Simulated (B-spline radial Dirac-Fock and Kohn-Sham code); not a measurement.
## Electron momentum distribution of Es⁶⁹⁺: Compton profiles

System: the Es⁶⁹⁺ ion, configuration [Ar] 3d10 4s2.

Input file task.json (cfg lists n, l and occupation; rrms is the nuclear radius in fm):

```json
{"items": [{
  "Z": 99,
  "q": 69,
  "cfg": [[1, 0, 2], [2, 0, 2], [2, 1, 6], [3, 0, 2], [3, 1, 6], [3, 2, 10], [4, 0, 2]],
  "A": 252,
  "rrms": 5.8505,
  "do": ["scatter"],
  "s": [0.0, 0.05, 0.1, 0.15, 0.2, 0.25, 0.3, 0.35, 0.4, 0.45, 0.5, 0.6, 0.7, 0.8, 0.9, 1.0, 1.1, 1.2, 1.4, 1.6, 1.8, 2.0, 2.5, 3.0, 3.5, 4.0, 5.0, 6.0],
  "pz": [0, 0.1, 0.15, 0.22, 0.32, 0.46, 0.68, 0.99, 1.5, 2.1, 3.1, 4.6, 6.7, 9.9, 15.0, 21.0, 31.0, 46.0, 67.0, 98.0, 140.0],
  "hv_scatter": [1000, 2000, 5000, 8047.8, 10000, 17479.3, 100000, 1000000]
}]}
```

Run with: `python xray_run.py task.json out`

These are calculated numbers from a radial atomic solver; the model is the impulse approximation on relativistic Hartree-Fock (Dirac-Fock) wave functions, averaged over the configuration. pz is in atomic units of momentum; subshell profiles are per electron, for a selection of subshells; open shells are spread over both j values by their weights.

| pz | J total | J 1s1/2 | J 3s1/2 | J 4s1/2 |
| --- | --- | --- | --- | --- |
| 3.1 | 0.7491 | 0.00657 | 0.0448 | 0.0563 |
| 4.6 | 0.6911 | 0.00655 | 0.0388 | 0.0354 |
| 6.7 | 0.6206 | 0.00652 | 0.0290 | 0.0171 |
| 9.9 | 0.5379 | 0.00644 | 0.0156 | 0.0119 |
| 15 | 0.3910 | 0.00626 | 0.00542 | 0.00750 |
| 21 | 0.2424 | 0.00598 | 0.00408 | 0.00178 |
| 31 | 0.1159 | 0.00538 | 0.00275 | 0.00123 |
| 46 | 0.04473 | 0.00432 | 0.000483 | 0.000248 |
| 67 | 0.01648 | 0.00295 | 0.000127 | 4.32e-05 |
| 98 | 0.005997 | 0.00157 | 0.000103 | 3.57e-05 |
| 140 | 0.002184 | 0.000688 | 4.69e-05 | 1.65e-05 |

Question: What is the peak value J(0), and which subshell contributes most to it?

Answer: J(0) = 0.8192. The 4s1/2 subshell gives the largest part, 21 %.

Mean momentum ⟨p⟩ by subshell (a.u.): 1s1/2 129, 2s1/2 46.0, 2p1/2 59.2, 2p3/2 45.2, 3s1/2 23.0, 3p1/2 27.2, 3p3/2 23.2, 3d3/2 27.7, 3d5/2 26.5, 4s1/2 14.4.
